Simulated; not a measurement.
Values are calculated unless marked as measured or tabulated.
Species: Th2+. Configuration: [Rn] 5f1 6d1 (the NIST ground configuration). Code: a radial shooting solver on a logarithmic mesh with Libxc functionals. Model: Dirac Kohn-Sham, PBE, spin-unpolarised, spherical densities, point nucleus; open shells fill j = l - 1/2 first.

Unscreened Slater integrals over Kohn-Sham orbitals (eV). Large and small components are both included. Empty in this configuration: 6d5/2.

integral          value
F0(5f5/2,5f5/2)  15.208
F2(5f5/2,5f5/2)  7.3350
F4(5f5/2,5f5/2)  4.6947
F0(5f5/2,6d3/2)  10.339
F2(5f5/2,6d3/2)  3.9545
G1(5f5/2,6d3/2)  3.0392
G3(5f5/2,6d3/2)  2.1293
F0(5f5/2,6p3/2)  13.378
F2(5f5/2,6p3/2)  6.2634
G2(5f5/2,6p3/2)  4.7068
G4(5f5/2,6p3/2)  3.3748
F0(5f5/2,6p1/2)  14.434
G2(5f5/2,6p1/2)  5.7058
F0(5f5/2,6d5/2)  10.040
F2(5f5/2,6d5/2)  3.7304
F4(5f5/2,6d5/2)  2.1113
G1(5f5/2,6d5/2)  2.7414
G3(5f5/2,6d5/2)  1.9437
G5(5f5/2,6d5/2)  1.4338
F0(6d3/2,6d3/2)  8.6958
F2(6d3/2,6d3/2)  4.6437
F0(6d3/2,6p3/2)  10.006
F2(6d3/2,6p3/2)  4.8789
G1(6d3/2,6p3/2)  5.5060
G3(6d3/2,6p3/2)  3.4491
F0(6d3/2,6p1/2)  10.303
G1(6d3/2,6p1/2)  4.4157
F0(6d3/2,6d5/2)  8.5362
F2(6d3/2,6d5/2)  4.5540
G2(6d3/2,6d5/2)  4.5461
G4(6d3/2,6d5/2)  3.0376
F0(6p3/2,6p3/2)  12.455
F2(6p3/2,6p3/2)  6.8252
F0(6p3/2,6p1/2)  13.155
G2(6p3/2,6p1/2)  6.8544
F0(6p3/2,6d5/2)  9.7426
F2(6p3/2,6d5/2)  4.6369
G1(6p3/2,6d5/2)  5.0342
G3(6p3/2,6d5/2)  3.1632
F0(6p1/2,6p1/2)  14.050
F0(6p1/2,6d5/2)  10.009
G3(6p1/2,6d5/2)  2.5055
F0(6d5/2,6d5/2)  8.3872
F2(6d5/2,6d5/2)  4.4810
F4(6d5/2,6d5/2)  2.9934

The calculation behind this took 0.3 s on one thread of Arm Neoverse N1. The host was shared with other jobs, which can slow a run.
